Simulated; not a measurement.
Values are calculated unless marked as measured or tabulated.
All-electron atom: the thulium ion Tm4+ in [Xe] 4f10.5 6p0.5 (fractional occupations, a model configuration). Code: a radial shooting solver on a logarithmic mesh with Libxc functionals. Model: Dirac Kohn-Sham, LDA (Slater exchange, Perdew-Wang correlation), spin-unpolarised, spherical densities, finite nucleus; open shells are shared between the two j in proportion to 2j + 1; Fermi nuclear charge, rms radius 5.2256 fm.

Unscreened Slater integrals over Kohn-Sham orbitals (hartree). Large and small components are both included.

integral            value
F0(6p3/2,6p3/2)   0.28778
F2(6p3/2,6p3/2)   0.15809
F0(6p3/2,6p1/2)   0.29434
G2(6p3/2,6p1/2)   0.15963
F0(6p3/2,4f7/2)   0.38106
F2(6p3/2,4f7/2)  0.057824
G2(6p3/2,4f7/2)  0.015756
G4(6p3/2,4f7/2)  0.014537
F0(6p3/2,4f5/2)   0.38140
F2(6p3/2,4f5/2)  0.057125
G2(6p3/2,4f5/2)  0.015526
G4(6p3/2,4f5/2)  0.014324
F0(6p1/2,6p1/2)   0.30166
F0(6p1/2,4f7/2)   0.39771
G4(6p1/2,4f7/2)  0.015832
F0(6p1/2,4f5/2)   0.39807
G2(6p1/2,4f5/2)  0.016967
F0(4f7/2,4f7/2)    1.3180
F2(4f7/2,4f7/2)   0.63074
F4(4f7/2,4f7/2)   0.39652
F6(4f7/2,4f7/2)   0.28549
F0(4f7/2,4f5/2)    1.3265
F2(4f7/2,4f5/2)   0.63495
F4(4f7/2,4f5/2)   0.39922
G2(4f7/2,4f5/2)   0.63305
G4(4f7/2,4f5/2)   0.39808
G6(4f7/2,4f5/2)   0.28663
F0(4f5/2,4f5/2)    1.3351
F2(4f5/2,4f5/2)   0.63933
F4(4f5/2,4f5/2)   0.40202

Cost: the calculation behind this took 0.21 s on one thread (processor not recorded).
